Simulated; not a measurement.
Rn3.5+, 82.5 electrons, occupied as [Hg] 6p(up 1.75, down 0.75) (fractional occupations, a model configuration). All-electron calculation, scalar-relativistic Kohn-Sham, PBE, spin-polarised, spherical densities, finite nucleus; Fermi nuclear charge, rms radius 5.6915 fm. Program: a radial shooting solver on a logarithmic mesh with Libxc functionals.

Unscreened Slater integrals over Kohn-Sham orbitals (eV). They are taken over the spin-up orbitals.

F0(6p,6p): 11.538
F2(6p,6p): 6.3753
F0(6p,6s): 12.495
G1(6p,6s): 7.9351
F0(6p,5d): 13.977
F2(6p,5d): 4.7504
G1(6p,5d): 1.6258
G3(6p,5d): 1.4847
F0(6s,6s): 13.887
F0(6s,5d): 16.295
G2(6s,5d): 3.1461
F0(5d,5d): 22.927
F2(5d,5d): 12.128
F4(5d,5d): 8.1919

Derived for the open shells (J is the average intra-shell exchange parameter used in DFT+U). 6p: J = F2/5 = 1.275 eV.

Timing: the run behind this took 0.32 s of wall time on one thread (processor not recorded).
